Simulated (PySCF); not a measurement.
Computed structure and properties of [Tb(ox)]+

System: [Tb(ox)]+ (singlet in the valence; each metal's 4f electrons, 8 of them, lie in its core potential, out of spins and levels); start: template (C2v). Method: PySCF 2.14.0, RKS PBE0, Tb lcecp-1-SVP with ECP54, O def2-SVP, C def2-SVP; non-relativistic Hamiltonian with scalar-relativistic core potentials where named; density fitting; no spin-orbit coupling.

Input of the relaxation:

```python
mol = gto.M(atom='''
Tb     0.00000     0.00000    -1.14073
O      1.33000    -0.00000     0.92877
O     -1.33000     0.00000     0.92877
C      0.78000    -0.00000     2.07877
C     -0.78000     0.00000     2.07877
O      1.35000    -0.00000     3.17877
O     -1.35000     0.00000     3.17877''',
    basis={'Tb': 'lcecp-1-SVP', 'O': 'def2-SVP', 'C': 'def2-SVP'},
    ecp={'Tb': 'lcecp-1-SVP'},
    charge=1, spin=0)
mf = dft.RKS(mol, xc='PBE0')
mf.grids.atom_grid = (50, 194)  # f atoms: unpruned, at least (60, 302)
mf = mf.density_fit()  # fitting sets: Tb AutoAux, O def2-universal-JKFIT, C def2-universal-JKFIT
mf.conv_tol = 1e-08; mf.max_cycle = 55
mf.kernel(dm0)  # dm0: converged density of the start geometry
# quasi-Newton relaxation in Cartesian coordinates to a largest gradient under 0.00045 Eh/bohr, steps kept in the point group
```

Run from Python with OMP_NUM_THREADS=2; the lines above give its settings. Where DIIS fails, smearing, a level shift and second-order steps follow.
It took 42 s on 2 threads of Intel(R) Xeon(R) Platinum 8488C (Sapphire Rapids), on a shared host, from the converged density of the start.

Course of the relaxation:

```json
{"step": "0", "energy above end (eV)": "3.1116", "largest force component within the symmetry (eV/Å)": "6.746"}
{"step": "1", "energy above end (eV)": "1.4905", "largest force component within the symmetry (eV/Å)": "6.563"}
{"step": "2", "energy above end (eV)": "0.1746", "largest force component within the symmetry (eV/Å)": "2.260"}
{"step": "3", "energy above end (eV)": "0.0493", "largest force component within the symmetry (eV/Å)": "1.258"}
{"step": "4", "energy above end (eV)": "0.0041", "largest force component within the symmetry (eV/Å)": "0.306"}
{"step": "5", "energy above end (eV)": "0.0003", "largest force component within the symmetry (eV/Å)": "0.090"}
{"step": "6", "energy above end (eV)": "0.0000", "largest force component within the symmetry (eV/Å)": "0.032"}
{"step": "7", "energy above end (eV)": "0.0000", "largest force component within the symmetry (eV/Å)": "0.007"}
```

Relaxed geometry (C2v):

```xyz
7

Tb    0.0000    0.0000   -0.7521
O     1.2505    0.0000    0.8122
O    -1.2505    0.0000    0.8122
C     0.7850    0.0000    2.1048
C    -0.7850    0.0000    2.1048
O     1.4498    0.0000    3.0751
O    -1.4498    0.0000    3.0751
```

| contact | Å |
| --- | --- |
| Tb1–O2 (ox) | 2.003 |

On the finer grid (75, 302):

```
HOMO                                                          : -12.10 eV
LUMO                                                          : -8.04 eV
Dipole about the centre of mass                               : 11.35 D
Set of Mulliken populations of Tb1 outside the core potential : s 2.15, p 6.10, d 1.15, f 0.07
D3(BJ) dispersion energy (not in the energies)                : -0.151 eV
```

```csv
atom,Mulliken (e),Löwdin (e),spin (e)
Tb1,1.53,1.27,0.00
O2,-0.46,-0.21,0.00
O3,-0.46,-0.21,0.00
C4,0.27,0.09,0.00
C5,0.27,0.09,0.00
O6,-0.07,-0.01,0.00
O7,-0.07,-0.01,0.00
```

The 4f levels lie in the core potential and are missing. Their spin isn't counted.

On the grid (50, 194), as all that follows. Harmonic modes: a minimum; lowest 94 cm⁻¹ (negative: unstable), highest 1984 cm⁻¹, zero-point energy 0.716 eV.

Rigid scan of ox along the line from its metal:

```json
{"distance to the donors' midpoint (Å)": "1.26", "energy (eV)": "2.015"}
{"distance to the donors' midpoint (Å)": "1.36", "energy (eV)": "0.827"}
{"distance to the donors' midpoint (Å)": "1.46", "energy (eV)": "0.190"}
{"distance to the donors' midpoint (Å)": "1.56", "energy (eV)": "0.000"}
{"distance to the donors' midpoint (Å)": "1.66", "energy (eV)": "0.158"}
{"distance to the donors' midpoint (Å)": "1.76", "energy (eV)": "0.573"}
{"distance to the donors' midpoint (Å)": "1.86", "energy (eV)": "1.169"}
{"distance to the donors' midpoint (Å)": "2.01", "energy (eV)": "2.267"}
```

One start shape was tried, so this needn't be the lowest isomer.

An lcecp potential fixes the number of 4f electrons, so in runs with it no electron can move into or out of that shell.
